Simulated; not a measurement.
A geometry optimisation of CH6CuSbSi with PBE0-D3(BJ)/def2-SVP

The starting geometry of this gas-phase singlet was optimised with GFN2-xTB.

```xyz
10

C     0.2521   -0.7683   -1.7222
Cu   -0.3801    0.6588   -0.4495
Sb    1.2703   -0.2714    1.3263
Si    1.6138   -1.7206   -0.8021
H     0.6309   -0.3583   -2.6669
H    -0.5787   -1.4388   -1.9800
H     2.9742   -1.5229   -1.3231
H     1.4031   -3.1583   -0.5836
H    -0.0535   -1.2825    1.7188
H    -0.8587    1.7328    0.5129
```

Task: Predict what it relaxes into with PBE0-D3(BJ)/def2-SVP.

Result: A new bond forms, giving a structure with H10 bridging Sb3 and Cu2, given below by its coordinates. Distances that change by over a tenth: Cu2–Si4 (3.12 → 2.50 Å), Cu2–H10 (1.52 → 1.67 Å). Contacts that close: Sb3–H10 (3.03 → 1.85 Å).

The energy falls by 0.83 eV over 16 steps:

```json
{"step": "1", "E − E(last) (eV)": "0.833"}
{"step": "3", "E − E(last) (eV)": "0.606"}
{"step": "4", "E − E(last) (eV)": "0.447"}
{"step": "6", "E − E(last) (eV)": "0.071"}
{"step": "8", "E − E(last) (eV)": "0.007"}
{"step": "9", "E − E(last) (eV)": "0.006"}
{"step": "11", "E − E(last) (eV)": "0.001"}
{"step": "13", "E − E(last) (eV)": "0.000"}
{"step": "14", "E − E(last) (eV)": "0.000"}
{"step": "16", "E − E(last) (eV)": "0.000"}
```

Final geometry (Å):

```yaml
atoms:
  - { symbol: C, position_ang: [0.1534, -0.8647, -2.0652] }
  - { symbol: Cu, position_ang: [-0.2111, 0.4419, -0.6556] }
  - { symbol: Sb, position_ang: [1.1123, -0.1974, 1.5661] }
  - { symbol: Si, position_ang: [1.4014, -1.4549, -0.8321] }
  - { symbol: H, position_ang: [0.6018, -0.5124, -3.0045] }
  - { symbol: H, position_ang: [-0.6768, -1.5621, -2.2479] }
  - { symbol: H, position_ang: [2.8121, -1.0782, -1.1579] }
  - { symbol: H, position_ang: [1.3582, -2.8809, -0.3683] }
  - { symbol: H, position_ang: [-0.2844, -1.1302, 1.9337] }
  - { symbol: H, position_ang: [0.0065, 1.1095, 0.8623] }
```

Frequencies at the end are all real (lowest 66 cm⁻¹). Atoms past krypton carry core potentials, without spin–orbit terms. Run with an electronic-structure code, 2.6 min on 2 threads of Intel(R) Xeon(R) Processor @ 2.50GHz (Skylake/Cascade Lake), on a shared host.
